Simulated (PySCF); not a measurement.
GeCl₂, SMILES [Ge]([Cl])[Cl] (connectivity only; charge and spin as stated), neutral, multiplicity 1. Heavy atoms are numbered as in [Ge:1]([Cl:2])[Cl:3].

Geometry optimised at PBE0-D3(BJ)/def2-TZVP. The isomer is the one that the SMILES or the coordinates give; other isomers of the formula were not compared.

Computed with ωB97X/def2-TZVPD in PySCF.

Atomic charges (e), one atom of each kind:

```tsv
atom	meta-Löwdin	IAO
Ge1	0.60	(withheld)
Cl2	-0.30	(withheld)
```

Fill in the missing entries. (The exact figures need the calculation; the answer reports its results.)


- Ge1, IAO: 0.63
- Cl2, IAO: -0.32
